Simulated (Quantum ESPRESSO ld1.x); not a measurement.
Input file for ld1.x (Quantum ESPRESSO 7.5):

```
 &input
    zed=89.0,
    iswitch=1,
    rel=2,
    dft='PZ',
    config='[Rn] 6d1 7s1 7d1 7p0',
    rel_dist='average',
    verbosity='high',
    lsmall=.true.,
    prefix='ld1',
    max_out_wfc=37,
    file_charge='ld1.rho',
 /
```

Command: `OMP_NUM_THREADS=1 ld1.x < ld1.in > ld1.out`

Output (excerpt):

```
     Program LD1 v.7.5 starts

 classical turning point too close to mesh           7           2           2
 classical turning point too close to mesh           7           2          -3
     --------------------------- All-electron run ----------------------------

     dirac relativistic calculation

     atomic number is 89.00
     dft =PZ   lsd =0 sic =0 latt =0  beta=0.20 tr2=1.0E-14
     Exchange-correlation= PZ
                           (   1   1   0   0   0   0   0)
     mesh =2137 r(mesh) =  99.42103 a.u. xmin = -8.00 dx = 0.00800
     1 Ry =  13.60569312 eV, c = 137.03599908

     n l j   nl                  e(Ry)          e(Ha)          e(eV)
     Spin orbit split results
     1 0 0.5 1S 1( 2.00)   -7850.702081682   -3925.351040841-106814.2433234
     2 0 0.5 2S 1( 2.00)   -1448.017095244    -724.008547622 -19701.2762347
     2 1 0.5 2P 1( 2.00)   -1394.871759941    -697.435879971 -18978.1971117
     2 1 1.5 2P 1( 4.00)   -1156.144007597    -578.072003798 -15730.1405733
     3 0 0.5 3S 1( 2.00)    -361.149182593    -180.574591297  -4913.6849500
     3 1 0.5 3P 1( 2.00)    -337.023841055    -168.511920528  -4585.4429565
     3 1 1.5 3P 1( 4.00)    -282.519595299    -141.259797650  -3843.8749149
     4 0 0.5 4S 1( 2.00)     -89.824456734     -44.912228367  -1222.1239933
     4 1 0.5 4P 1( 2.00)     -79.084004888     -39.542002444  -1075.9927014
     4 1 1.5 4P 1( 4.00)     -65.102394176     -32.551197088   -885.7631967
     3 2 1.5 3D 1( 4.00)    -243.815147476    -121.907573738  -3317.2740753
     3 2 2.5 3D 1( 6.00)    -232.568054201    -116.284027101  -3164.2495757
     5 0 0.5 5S 1( 2.00)     -19.469317064      -9.734658532   -264.8935533
     5 1 0.5 5P 1( 2.00)     -15.419621017      -7.709810509   -209.7946316
     5 1 1.5 5P 1( 4.00)     -12.261430163      -6.130715081   -166.8252560
     4 2 1.5 4D 1( 4.00)     -47.849129009     -23.924564505   -651.0205655
     4 2 2.5 4D 1( 6.00)     -45.258057974     -22.629028987   -615.7672481
     6 0 0.5 6S 1( 2.00)      -3.219251477      -1.609625739    -43.8001477
     5 2 1.5 5D 1( 4.00)      -6.370495657      -3.185247828    -86.6750089
     5 2 2.5 5D 1( 6.00)      -5.914403331      -2.957201666    -80.4695567
     4 3 2.5 4F 1( 6.00)     -22.624141938     -11.312070969   -307.8171324
     4 3 3.5 4F 1( 8.00)     -21.971460978     -10.985730489   -298.9369555
     6 1 0.5 6P 1( 2.00)      -2.093457821      -1.046728911    -28.4829447
     6 1 1.5 6P 1( 4.00)      -1.591882754      -0.795941377    -21.6586682
     6 2 1.5 6D 1( 0.40)      -0.392696758      -0.196348379     -5.3429116
     6 2 2.5 6D 1( 0.60)      -0.359370540      -0.179685270     -4.8894853
     7 0 0.5 7S 1( 1.00)      -0.470187799      -0.235093899     -6.3972309
     7 2 1.5 7D 1( 0.40)      -0.054571152      -0.027285576     -0.7424784
     7 2 2.5 7D 1( 0.60)      -0.052564520      -0.026282260     -0.7151767
     7 1 0.5 7P 1( 0.00)      -0.259627437      -0.129813718     -3.5324112
     7 1 1.5 7P 1( 0.00)      -0.206275815      -0.103137907     -2.8065254
     Averaged results
     1 0     1S 1( 2.00)   -7850.702081682   -3925.351040841-106814.2433234
     2 0     2S 1( 2.00)   -1448.017095244    -724.008547622 -19701.2762347
     2 1     2P 1( 6.00)   -1235.719925045    -617.859962522 -16812.8260861
     3 0     3S 1( 2.00)    -361.149182593    -180.574591297  -4913.6849500
     3 1     3P 1( 6.00)    -300.687677218    -150.343838609  -4091.0642621
     4 0     4S 1( 2.00)     -89.824456734     -44.912228367  -1222.1239933
     4 1     4P 1( 6.00)     -69.762931080     -34.881465540   -949.1730316
     3 2     3D 1(10.00)    -237.066891511    -118.533445756  -3225.4593755
     5 0     5S 1( 2.00)     -19.469317064      -9.734658532   -264.8935533
     5 1     5P 1( 6.00)     -13.314160448      -6.657080224   -181.1483812
     4 2     4D 1(10.00)     -46.294486388     -23.147243194   -629.8685751
     6 0     6S 1( 2.00)      -3.219251477      -1.609625739    -43.8001477
     5 2     5D 1(10.00)      -6.096840261      -3.048420131    -82.9517376
     4 3     4F 1(14.00)     -22.251181389     -11.125590695   -302.7427456
     6 1     6P 1( 6.00)      -1.759074443      -0.879537222    -23.9334271
     6 2     6D 1( 1.00)      -0.372701027      -0.186350514     -5.0708558
     7 0     7S 1( 1.00)      -0.470187799      -0.235093899     -6.3972309
     7 2     7D 1( 1.00)      -0.053367173      -0.026683586     -0.7260974
     7 1     7P 1( 0.00)      -0.224059689      -0.112029844     -3.0484874

     final scf error:  4.3E-15 reached in  39 iterations

     Etot =  -51545.464780 Ry,  -25772.732390 Ha, -701311.775673 eV

     Ekin =   62153.883036 Ry,   31076.941518 Ha,  845646.658988 eV
     Encl = -132178.079906 Ry,  -66089.039953 Ha,-1798374.392789 eV
     Eh   =   19353.075961 Ry,    9676.537980 Ha,  263312.012509 eV
     Exc  =    -874.343870 Ry,    -437.171935 Ha,  -11896.054381 eV

     normalization and overlap integrals

     s(1S/1S) =  1.000000  <r> =   0.0143  <r2> =    0.0003  r(max) =   0.0086
     LC norm =  0.88197132 + SC norm =  0.11802868 =  1.00000000
     s(2S/2S) =  1.000000  <r> =   0.0594  <r2> =    0.0043  r(max) =   0.0510
     LC norm =  0.97237314 + SC norm =  0.02762686 =  1.00000000
     s(2P/2P) =  1.000000  <r> =   0.0483  <r2> =    0.0030  r(max) =   0.0373
     LC norm =  0.97225918 + SC norm =  0.02774082 =  1.00000000
     s(2P/2P) =  1.000000  <r> =   0.0582  <r2> =    0.0041  r(max) =   0.0452
     LC norm =  0.97624895 + SC norm =  0.02375105 =  1.00000000
     s(3S/3S) =  1.000000  <r> =   0.1547  <r2> =    0.0275  r(max) =   0.1442
     LC norm =  0.99057362 + SC norm =  0.00942638 =  1.00000000
     s(3P/3P) =  1.000000  <r> =   0.1456  <r2> =    0.0248  r(max) =   0.1331
     LC norm =  0.99062013 + SC norm =  0.00937987 =  1.00000000
     s(3P/3P) =  1.000000  <r> =   0.1633  <r2> =    0.0310  r(max) =   0.1501
     LC norm =  0.99179288 + SC norm =  0.00820712 =  1.00000000
     s(4S/4S) =  1.000000  <r> =   0.3377  <r2> =    0.1289  r(max) =   0.3209
     LC norm =  0.99662628 + SC norm =  0.00337372 =  1.00000000
     s(4P/4P) =  1.000000  <r> =   0.3366  <r2> =    0.1291  r(max) =   0.3183
     LC norm =  0.99672538 + SC norm =  0.00327462 =  1.00000000
     s(4P/4P) =  1.000000  <r> =   0.3727  <r2> =    0.1578  r(max) =   0.3504
     LC norm =  0.99718250 + SC norm =  0.00281750 =  1.00000000
     s(3D/3D) =  1.000000  <r> =   0.1411  <r2> =    0.0234  r(max) =   0.1162
     LC norm =  0.99189669 + SC norm =  0.00810331 =  1.00000000
     s(3D/3D) =  1.000000  <r> =   0.1464  <r2> =    0.0250  r(max) =   0.1209
     LC norm =  0.99219575 + SC norm =  0.00780425 =  1.00000000
     s(5S/5S) =  1.000000  <r> =   0.7143  <r2> =    0.5707  r(max) =   0.6753
     LC norm =  0.99895728 + SC norm =  0.00104272 =  1.00000000
     s(5P/5P) =  1.000000  <r> =   0.7473  <r2> =    0.6276  r(max) =   0.6972
     LC norm =  0.99904905 + SC norm =  0.00095095 =  1.00000000
     s(5P/5P) =  1.000000  <r> =   0.8282  <r2> =    0.7704  r(max) =   0.7675
     LC norm =  0.99920064 + SC norm =  0.00079936 =  1.00000000
     s(4D/4D) =  1.000000  <r> =   0.3712  <r2> =    0.1589  r(max) =   0.3394
     LC norm =  0.99738654 + SC norm =  0.00261346 =  1.00000000
     s(4D/4D) =  1.000000  <r> =   0.3822  <r2> =    0.1682  r(max) =   0.3504
     LC norm =  0.99749890 + SC norm =  0.00250110 =  1.00000000
     s(6S/6S) =  1.000000  <r> =   1.5996  <r2> =    2.8592  r(max) =   1.4672
     LC norm =  0.99975552 + SC norm =  0.00024448 =  1.00000000
     s(5D/5D) =  1.000000  <r> =   0.9451  <r2> =    1.0163  r(max) =   0.8448
     LC norm =  0.99938729 + SC norm =  0.00061271 =  1.00000000
     s(5D/5D) =  1.000000  <r> =   0.9750  <r2> =    1.0816  r(max) =   0.8723
     LC norm =  0.99942033 + SC norm =  0.00057967 =  1.00000000
     s(4F/4F) =  1.000000  <r> =   0.3762  <r2> =    0.1666  r(max) =   0.3010
     LC norm =  0.99784268 + SC norm =  0.00215732 =  1.00000000
     s(4F/4F) =  1.000000  <r> =   0.3817  <r2> =    0.1715  r(max) =   0.3034
     LC norm =  0.99788824 + SC norm =  0.00211176 =  1.00000000
     s(6P/6P) =  1.000000  <r> =   1.8034  <r2> =    3.6570  r(max) =   1.6022
     LC norm =  0.99980816 + SC norm =  0.00019184 =  1.00000000
     s(6P/6P) =  1.000000  <r> =   2.0411  <r2> =    4.6899  r(max) =   1.8065
     LC norm =  0.99984948 + SC norm =  0.00015052 =  1.00000000
     s(6D/6D) =  1.000000  <r> =   3.1568  <r2> =   11.5866  r(max) =   2.5278
     LC norm =  0.99993870 + SC norm =  0.00006130 =  1.00000000
     s(6D/6D) =  1.000000  <r> =   3.2998  <r2> =   12.6721  r(max) =   2.6521
     LC norm =  0.99994408 + SC norm =  0.00005592 =  1.00000000
     s(7S/7S) =  1.000000  <r> =   4.0445  <r2> =   18.3473  r(max) =   3.5944
     LC norm =  0.99996071 + SC norm =  0.00003929 =  1.00000000
     s(7D/7D) =  1.000000  <r> =  11.4937  <r2> =  148.0130  r(max) =  10.3332
     LC norm =  0.99999537 + SC norm =  0.00000463 =  1.00000000
     s(7D/7D) =  1.000000  <r> =  11.7582  <r2> =  154.6140  r(max) =  10.5842
     LC norm =  0.99999552 + SC norm =  0.00000448 =  1.00000000
     s(7P/7P) =  1.000000  <r> =   5.0893  <r2> =   29.3717  r(max) =   4.3552
     LC norm =  0.99997531 + SC norm =  0.00002469 =  1.00000000
     s(7P/7P) =  1.000000  <r> =   5.8371  <r2> =   38.7135  r(max) =   4.9896
     LC norm =  0.99998091 + SC norm =  0.00001909 =  1.00000000

     LC charge = 88.31396793 + SC charge =  0.68603207 = 89.00000000

     ------------------------ End of All-electron run ------------------------
```

Run on one thread of a shared host, so times are rough (Intel(R) Xeon(R) Processor @ 2.60GHz): 1 s of CPU time, 1 s wall, 39 iterations on 2137 mesh points.
